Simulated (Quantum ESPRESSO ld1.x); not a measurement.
Species: Fm70+. Configuration: [Ar] 3d10 4s2. Calculated with ld1.x of Quantum ESPRESSO 7.5: Dirac Kohn-Sham, PBEsol, spin-unpolarised, spherical densities, point nucleus.

Unscreened Slater integrals over Kohn-Sham orbitals (cm^-1). Large and small components are both included.

| integral | value |
|---|---|
| F0(4s1/2,4s1/2) | 785120 |
| F0(4s1/2,3d5/2) | 972290 |
| G2(4s1/2,3d5/2) | 99778 |
| F0(4s1/2,3d3/2) | 981420 |
| G2(4s1/2,3d3/2) | 97129 |
| F0(4s1/2,3p3/2) | 952570 |
| G1(4s1/2,3p3/2) | 105190 |
| F0(4s1/2,3p1/2) | 984050 |
| G1(4s1/2,3p1/2) | 102820 |
| F0(3d5/2,3d5/2) | 1616600 |
| F2(3d5/2,3d5/2) | 833740 |
| F4(3d5/2,3d5/2) | 538850 |
| F0(3d5/2,3d3/2) | 1652100 |
| F2(3d5/2,3d3/2) | 843840 |
| G2(3d5/2,3d3/2) | 812740 |
| G4(3d5/2,3d3/2) | 524800 |
| F0(3d5/2,3p3/2) | 1502800 |
| F2(3d5/2,3p3/2) | 715380 |
| G1(3d5/2,3p3/2) | 748870 |
| G3(3d5/2,3p3/2) | 503480 |
| F0(3d5/2,3p1/2) | 1627400 |
| G3(3d5/2,3p1/2) | 588810 |
| F0(3d3/2,3d3/2) | 1691200 |
| F2(3d3/2,3d3/2) | 858080 |
| F0(3d3/2,3p3/2) | 1531100 |
| F2(3d3/2,3p3/2) | 710710 |
| G1(3d3/2,3p3/2) | 721330 |
| G3(3d3/2,3p3/2) | 484630 |
| F0(3d3/2,3p1/2) | 1664700 |
| G1(3d3/2,3p1/2) | 930970 |
| F0(3p3/2,3p3/2) | 1438800 |
| F2(3p3/2,3p3/2) | 709300 |
| F0(3p3/2,3p1/2) | 1539100 |
| G2(3p3/2,3p1/2) | 687490 |
| F0(3p1/2,3p1/2) | 1675800 |

Timing: the calculation behind this took 0.6 s of wall time on one thread (processor not recorded).
